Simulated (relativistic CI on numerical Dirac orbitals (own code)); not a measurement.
# Calculated levels, Bi16+

Calculated at this level of theory: Dirac-Coulomb-Breit CI, separate exchange-only KLI orbitals for each configuration, model QED (radiative potential, 1s self-energy scaled to tabulated hydrogen-like ionisation energies), unscaled Slater integrals (own radial code, finite nucleus).

Configuration list (outside the closed core [Kr] 4d10): 4f14 5s2 5p5, 4f14 5s 5p6, 4f14 5s2 5p4 5d, 4f13 5s2 5p6, 4f14 5s 5p5 5d, 4f14 5s2 5p4 5f, 4f14 5s2 5p4 5g, 4f14 5s 5p5 5f, 4f14 5s2 5p4 6s, 4f14 5p6 5d, 4f13 5s2 5p5 5d, 4f14 5s 5p4 5d2, 4f14 5s2 5p4 6p, 4f14 5s 5p5 5g, 4f14 5s2 5p3 5d 5f, 4f14 5p6 6s, 4f14 5s2 5p4 6d, 4f14 5s 5p5 6s, 4f14 5s 5p4 5d 6s, 4f14 5p6 5f, 4f13 5s2 5p5 6s, 4f14 5s2 5p3 5d2, 4f14 5s2 5p2 5d3, 4f14 5s 5p3 5d3, 4f14 5s2 5p2 5d2 5f, 4f14 5s2 5p2 5d2 5g, 4f14 5p5 5d2, 4f14 5p4 5d3, 4f13 5p6 5d2, 4f14 5p4 5d2 5f, 4f14 5p4 5d2 5g, 4f14 5s2 5p3 5d 6s, 4f14 5s2 5p2 5d2 6s, 4f14 5s 5p3 5d2 6s, 4f14 5s2 5p2 5d 5f 6s, 4f14 5s2 5p2 5d 5g 6s, 4f14 5s2 5p3 6s2, 4f14 5s2 5p2 5d 6s2, 4f14 5s 5p3 5d 6s2, 4f14 5s2 5p2 5f 6s2, 4f14 5s2 5p2 5g 6s2. Double excitations out of closed p, d and f shells are left out; levels of such configurations are missing from the list, as are those of other unlisted configurations, and high levels can miss mixing partners. Some configurations lack a partner that the ground configuration has and come out too high, among them 4f14 5s 5p5 5f, 4f13 5s2 5p5 5d, 4f14 5s2 5p4 6p, 4f14 5s 5p5 5g, 4f14 5s2 5p4 6d.

The lowest level is 4f14 5s2 5p5 2P°_3/2, with 99 % of that term; Hund's rules for 4f14 5s2 5p5 give 2P° with J = 3/2, in agreement.

```tsv
No.	Configuration	Term	J	E (eV)	%	Landé g
1	4f14 5s2 5p5	2P°	3/2	0.000	99	1.333
2	4f14 5s2 5p5	2P°	1/2	29.909	98	0.664
3	5p4(3P) 5d	4D	3/2	69.632	39	1.179
4	5p4(3P) 5d	4P	1/2	69.835	40	1.836
5	5p4(3P) 5d	4D	5/2	70.366	49	1.248
6	5p4(3P) 5d	4F	7/2	71.881	35	1.177
7	5p4(3P) 5d	2P	1/2	73.335	48	1.131
8	5p4(3P) 5d	2F	7/2	75.136	51	1.215
9	5p4(3P) 5d	4F	9/2	75.649	70	1.268
10	5p4(1S) 5d	2D	3/2	75.768	58	0.902
11	5p4(1S) 5d	2D	5/2	81.738	49	1.225
12	5p4(1D) 5d	2D	3/2	83.597	36	1.121
13	4f14 5s 5p6	2S	1/2	84.709	43	1.993
14	5p4(3P) 5d	2D	5/2	84.975	35	1.119
15	5p4(3P) 5d	4D	1/2	97.134	77	0.227
16	4f13 5s2 5p6	2F°	7/2	97.828	100	1.140
17	5p4(3P) 5d	4D	3/2	99.306	36	1.010
18	5p4(3P) 5d	4F	5/2	101.669	42	1.006
19	5p4(1D) 5d	2G	7/2	102.208	59	1.006
20	4f13 5s2 5p6	2F°	5/2	103.222	100	0.853
21	5p4(3P) 5d	4D	7/2	103.779	40	1.294
22	5p4(1D) 5d	2P	3/2	105.508	50	1.340
23	5p4(3P) 5d	2F	5/2	106.519	49	1.137
24	5p4(1D) 5d	2G	9/2	106.779	70	1.175
25	5p4(1D) 5d	2D	5/2	108.044	55	1.264
26	5p4(1D) 5d	2F	7/2	110.099	78	1.144
27	5p4(1D) 5d	2P	3/2	110.149	61	1.182
28	5p4(1D) 5d	2S	1/2	110.252	47	1.837
29	5p4(3P) 5d	2D	5/2	110.738	63	1.120
30	5p4(3P) 5d	2D	3/2	116.834	71	0.818
```

Energies count from the lowest computed level; ° marks odd parity. Percentages are summed over parent terms; the parents shown are those of the largest component, closed shells are left out there.

The mean weight of the leading LS term, summed over parents, in these 30 levels is 58 %, and that of the leading jj configuration (from the same eigenvectors) 89 %, so jj coupling describes them better and the LS labels are nominal.

At this charge transitions that keep the count of f electrons are usually good to a few per cent. Levels that differ in their count of f electrons can be misplaced by several ten thousand cm⁻¹, since the correlation energy of f electrons is missing or only estimated; rates across such gaps can be off by orders of magnitude.

LS names give the leading component of a level, which can be under half, so a name can repeat, a term be missing and a line seem to break the LS rules.

Run time: the run behind this needed 15 s of wall time on one thread of Intel Xeon Platinum 8375C (Ice Lake). The host was shared, so the time is rough.
